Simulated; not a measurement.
Species: U4+. Configuration: [Rn] 5f2. Method: Dirac Kohn-Sham, PBEsol, spin-unpolarised, spherical densities, point nucleus; open shells fill j = l - 1/2 first; computed with a radial shooting solver on a logarithmic mesh with Libxc functionals.

Unscreened Slater integrals over Kohn-Sham orbitals (cm^-1). Large and small components are both included. Empty in this configuration: 5f7/2.

integral          value
F0(5f5/2,5f5/2)  151120
F2(5f5/2,5f5/2)   75653
F4(5f5/2,5f5/2)   49356
F0(5f5/2,6p3/2)  123490
F2(5f5/2,6p3/2)   56225
G2(5f5/2,6p3/2)   37463
G4(5f5/2,6p3/2)   27893
F0(5f5/2,6p1/2)  133590
G2(5f5/2,6p1/2)   48573
F0(5f5/2,6s1/2)  141850
G3(5f5/2,6s1/2)   46960
F0(5f5/2,5f7/2)  149640
F2(5f5/2,5f7/2)   74884
F4(5f5/2,5f7/2)   48836
G2(5f5/2,5f7/2)   74808
G4(5f5/2,5f7/2)   48796
G6(5f5/2,5f7/2)   35773
F0(6p3/2,6p3/2)  110570
F2(6p3/2,6p3/2)   60984
F0(6p3/2,6p1/2)  116430
G2(6p3/2,6p1/2)   60738
F0(6p3/2,6s1/2)  120770
G1(6p3/2,6s1/2)   72635
F0(6p3/2,5f7/2)  122790
F2(6p3/2,5f7/2)   56551
G2(6p3/2,5f7/2)   38559
G4(6p3/2,5f7/2)   28574
F0(6p1/2,6p1/2)  123900
F0(6p1/2,6s1/2)  129580
G1(6p1/2,6s1/2)   89341
F0(6p1/2,5f7/2)  132680
G4(6p1/2,5f7/2)   35796
F0(6s1/2,6s1/2)  136410
F0(6s1/2,5f7/2)  140740
G3(6s1/2,5f7/2)   47445
F0(5f7/2,5f7/2)  148200
F2(5f7/2,5f7/2)   74175
F4(5f7/2,5f7/2)   48367
F6(5f7/2,5f7/2)   35453

Run time: the calculation behind this took 0.26 s on one thread (processor not recorded).
